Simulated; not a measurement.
CH4ClNSi can be A, `[SiH3]/N=C/Cl`, or B, `Cl[SiH]1CN1`.

Calculated with an electronic-structure code (gas phase, PBE0-D4/def2-TZVP geometries, no zero-point term in ΔE). CCSD(T)/CBS is the MP2 limit (def2-TZVPP, def2-QZVPP) plus CCSD(T) − MP2 in def2-TZVPP, frozen cores. Functionals use def2-TZVPP. B3LYP here is the variant with VWN-RPA as its local correlation; programs differ in this.

(1) Which isomer does CCSD(T)/CBS put lower? Give the gap. (Estimate.)

(2) Give E(B) − E(A) in kJ/mol with PBE-D4, CCSD(T)/def2-SVP, ωB97M-V, CCSD/def2-TZVPP, B2PLYP, r2SCAN-D4, B3LYP. (Estimate.)

(3) Does the order hold for the free energy at 298.15 K (harmonic terms from PBE0-D4)? (Estimate.)

Largest T1 diagnostic: 0.013.

Answers

(1) The program gave: B, by 76.4 kJ/mol.

(2) The program gave: PBE-D4 -71.4, CCSD(T)/def2-SVP -45.4, ωB97M-V -79.0, CCSD/def2-TZVPP -69.9, B2PLYP -62.7, r2SCAN-D4 -75.4, B3LYP -56.5. None reverses the order clearly.

(3) Computed: Yes: G(B) − G(A) = -57.9 kJ/mol.

From PBE to PBE0 (25 % exact exchange), in def2-TZVPP and without D4, E(B) − E(A) moves by −11.1 kJ/mol. In def2-TZVPP, CCSD(T) changes the Hartree–Fock value by −19.2 kJ/mol (the triples alone add +1.9 kJ/mol) and MP2 changes it by −29.6 kJ/mol.

Wall-clock times of runs on species here (8 atoms): CCSD(T)/def2-SVP single point (2 runs), 1.9 to 2.9 s each; PBE0-D4/def2-TZVP vibrational analysis (2 runs), 90 s to 2.3 min each. They ran on 2 threads of Arm Neoverse V2 or Intel Xeon Platinum 8259CL. The hosts were shared, and the program was a development build.
